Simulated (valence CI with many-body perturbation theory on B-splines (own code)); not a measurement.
Level structure of Fl XLIV

Computed by relativistic CI+MBPT: three valence electrons over a frozen Dirac-Fock core [Xe] 4f14, radial functions for each j: 7 s, 7 p, 8 d, 6 f, 4 g, 1 h, with the one-electron correlation potential Σ1 (screened to all orders), the two-electron term Σ2, the three-electron term Σ3, Breit, model QED; selected single and double excitations, second order for the rest, scaled by the run's own slope (own B-spline code, finite nucleus).

No measured spectrum was set against this ion. As an estimate, large intervals hold to a few tenths of a per cent, small ones and those within an open d or f shell to about a per cent. Excitations out of the core, of the other parity, are not computed and may begin above about 138 eV (a cautious bound); beyond it only levels of the ground parity were kept, without lifetimes. The start configuration was taken from a lighter ion of the sequence.

Levels 1 to 19 of 19, with energies above the lowest level, (5d3/2^3) J=3/2. "Leading %" is the weight of the configuration and term that name the level; weights of strongly mixed levels are sums over their largest components and can fall short. In the jj column 3d3/2^4 stands for four electrons in 3d with j = 3/2. Lifetimes count E1, E2, E3, M1 and M2 decay at the calculated energies, and are blank where another channel may lead or the interval is too uncertain; long ones can be off by a factor of two.

| No. | Configuration | Term | J | E (eV) | Leading % | g | Lifetime | Leading jj |
| --- | --- | --- | --- | --- | --- | --- | --- | --- |
| 1 | 5d3 | 2D | 3/2 | 0.00 | 42 | 0.759 |  | 5d3/2^3 (100 %) |
| 2 | 5d3 | 4F | 5/2 | 42.49 | 79 | 1.064 | 1.15 μs | 5d3/2^2 5d5/2 (100 %) |
| 3 | 5d3 | 4P | 3/2 | 44.20 | 38 | 1.158 | 1.49 μs | 5d3/2^2 5d5/2 (100 %) |
| 4 | 5d3 | 4P | 1/2 | 46.10 | 56 | 1.779 | 3.92 μs | 5d3/2^2 5d5/2 (100 %) |
| 5 | 5d3 | 2H | 9/2 | 46.10 | 50 | 1.027 |  | 5d3/2^2 5d5/2 (100 %) |
| 6 | 5d3 | 2G | 7/2 | 46.20 | 50 | 1.034 | 319 μs | 5d3/2^2 5d5/2 (99 %) |
| 7 | 5d3 | 2D | 5/2 | 54.10 | 51 | 1.206 | 16.1 μs | 5d3/2^2 5d5/2 (99 %) |
| 8 | 5d3 | 4F | 7/2 | 87.93 | 72 | 1.144 | 681 ns | 5d3/2 5d5/2^2 (100 %) |
| 9 | 5d3 | 4F | 9/2 | 89.84 | 48 | 1.133 | 1.15 μs | 5d3/2 5d5/2^2 (100 %) |
| 10 | 5d3 | 4P | 3/2 | 91.06 | 40 | 1.100 | 628 ns | 5d3/2 5d5/2^2 (100 %) |
| 11 | 5d3 | 2P | 1/2 | 92.07 | 56 | 1.549 | 920 ns | 5d3/2 5d5/2^2 (100 %) |
| 12 | 5d3 | 4P | 5/2 | 92.13 | 49 | 1.340 | 1.07 μs | 5d3/2 5d5/2^2 (99 %) |
| 13 | 5d3 | 2H | 11/2 | 93.02 | 100 | 1.086 | 3.02 μs | 5d3/2 5d5/2^2 (100 %) |
| 14 | 5d3 | 2F | 7/2 | 95.60 | 74 | 1.078 | 2.37 μs | 5d3/2 5d5/2^2 (100 %) |
| 15 | 5d3 | 2F | 5/2 | 95.69 | 44 | 1.074 | 1.86 μs | 5d3/2 5d5/2^2 (99 %) |
| 16 | 5d3 | 2D | 3/2 | 102.38 | 85 | 0.851 | 1.40 μs | 5d3/2 5d5/2^2 (99 %) |
| 17 | 5d3 | 2G | 9/2 | 135.28 | 47 | 1.180 | 605 ns | 5d5/2^3 (100 %) |
| 18 | 5d3 | 2P | 3/2 | 139.36 | 46 | 1.175 |  | 5d5/2^3 (99 %) |
| 19 | 5d3 | 2D | 5/2 | 142.71 | 57 | 1.181 |  | 5d5/2^3 (99 %) |

The ionisation energy to 5d2 3F_2 of the next ion comes out as 1663.3 eV. All 19 levels together are meant to be complete up to 138.01 eV.

Cost: the calculation behind this needed 85 s of wall time on one thread of Intel Xeon at 2.3 GHz. The host was shared with other jobs, which can slow a run.
